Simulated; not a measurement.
CH2ClNOSi, SMILES `O[SiH]1N=C1Cl`. Charge 0, multiplicity 1.

```xyz
7

O     1.786   -0.393   -0.100
Si    0.380    0.342   -0.442
N    -1.124   -0.568   -0.651
C    -1.140    0.120    0.426
Cl   -2.373    0.191    1.619
H     1.774   -1.184    0.442
H     0.697    1.492   -1.295
```

(1) What are the harmonic wavenumbers in cm⁻¹ at PBE0-D4/def2-TZVP (finite differences of forces, unscaled)? (Best estimate.)

(2) Is this a minimum?

(3) Give the ideal-gas thermochemistry at 298.15 K and 1 bar (rigid rotor, harmonic oscillator; point group C1, symmetry number 1).

(4) And at 400, 500, 600, 800 and 1000 K?

Results:

(1) The program gave: 148, 259, 287, 357, 416, 473, 620, 727, 796, 883, 954, 1131, 1573, 2326, 3908.

(2) Yes, all 15 modes are real.

(3) Zero-point energy 88.9 kJ/mol; H(298) − E = 106.4 kJ/mol; entropy 321.3 J/(mol·K), of which translation 167.2, rotation 112.8, vibration 41.3; G(298) − E = 10.6 kJ/mol.

(4) 
```csv
T (K),H − E (kJ/mol),S (J/mol/K),G − E (kJ/mol)
400,116.2,349.5,-23.6
500,127.1,373.6,-59.7
600,138.7,394.8,-98.2
800,163.8,430.8,-180.9
1000,190.4,460.5,-270.1
```

Wall times of runs on this molecule (7 atoms): PBE0-D4/def2-TZVP relaxation, 33 s; PBE0-D4/def2-TZVP vibrational analysis, 1.8 min. They ran on 2 threads of Intel Xeon at 2.6 GHz. The hosts were shared with other jobs. The program was a development build.
